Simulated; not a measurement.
Species: Lr. Configuration: [Rn] 5f14 6d1 7s2 (not the ground configuration). Method: scalar-relativistic Kohn-Sham, BLYP, spin-polarised, spherical densities, finite nucleus; open shells are filled with parallel spins first (spin-orbit coupling, left out, can overturn this in heavy ions); Fermi nuclear charge, rms radius 5.95 fm (estimated from 0.836 A^(1/3) + 0.57 fm); computed with a radial shooting solver on a logarithmic mesh with Libxc functionals.

Normalised radial functions P(r) = r R(r), r in bohr:

r           7s up
0.001286   0.0335
0.002095   0.0411
0.003413   0.0459
0.00556    0.0426
0.008985   0.0237
0.01464   -0.0160
0.02384   -0.0599
0.03853   -0.0530
0.06277    0.0425
0.1023     0.0836
0.1666    -0.0852
0.2692    -0.0514
0.4386     0.1799
0.7145    -0.1470
1.155     -0.2023
1.881      0.3593
3.064      0.6078
4.992      0.3350
8.067      0.0687
13.14      0.0035

7s up: eigenvalue -5.212 eV, 6 radial nodes at r = 0.0123, 0.0523, 0.135, 0.293, 0.609, 1.41 bohr, <r> = 3.46 bohr, 90 % of the charge inside 5.13 bohr.

Run time: the run behind this took 0.57 s of wall time on one thread (processor not recorded).
